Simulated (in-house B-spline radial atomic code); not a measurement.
The outermost shell (largest non-relativistic mean radius) with and without relativity; Dirac values are averaged over j. Computed with a B-spline radial code for spherical atoms: non-relativistic Hartree-Fock and Dirac-Hartree-Fock, averages of the configuration (point nuclei without relativity, finite nuclei with it).

For ions that NIST doesn't list, the configuration is carried over from the isoelectronic series.

| ion | configuration | outermost shell | radius non-relativistic (bohr) | radius Dirac (bohr) | radius change (%) | level non-relativistic (eV) | level Dirac (eV) | spin-orbit splitting (eV) |
| --- | --- | --- | --- | --- | --- | --- | --- | --- |
| N5+ | 1s2 | 1s | 0.22647 | 0.22629 | -0.080783 | -552.169 | -552.5 | - |
| Ni5+ | [Ar] 3d5 | ? | ? | ? | ? | ? | ? | ? |
| Kr5+ | [Ar] 3d10 4s2 4p1 | 4p | 1.5668 | 1.5584 | -0.53205 | -76.795 | -77.07 | 1.0226 |
| Au5+ | [Xe] 4f14 5d6 | 5d | 1.3221 | 1.335 | 0.97736 | -79.509 | -77.719 | 2.1007 |
| Es5+ | [Rn] 5f8 | 6p | 1.5753 | 1.4778 | -6.1894 | -84.114 | -90.287 | 18.298 |
| Db5+ | [Rn] 5f14 | 6p | 1.469 | 1.3531 | -7.8949 | -90.168 | -99.534 | 26.215 |
| Bh5+ | [Rn] 5f14 6d2 | ? | ? | ? | ? | ? | ? | ? |
| Fl5+ | [Rn] 5f14 6d7 7s2 | 7s | 2.3397 | 1.9001 | -18.791 | -55.345 | -70.097 | - |

(1) Fill in the row of Ni5+.

(2) Fill in the row of Bh5+.

Answers

(1) outermost shell: 3d; radius non-relativistic (bohr): 0.78861; radius Dirac (bohr): 0.79094; radius change (%): 0.29525; level non-relativistic (eV): -106.153; level Dirac (eV): -105.62; spin-orbit splitting (eV): 0.31868.

(2) outermost shell: 6d; radius non-relativistic (bohr): 1.7203; radius Dirac (bohr): 1.7571; radius change (%): 2.1381; level non-relativistic (eV): -62.408; level Dirac (eV): -59.768; spin-orbit splitting (eV): 2.1419.

Cost: 16 timed runs behind this needed 0.01 to 2.1 s of wall time each (median 0.2 s), on one thread (processor not recorded).
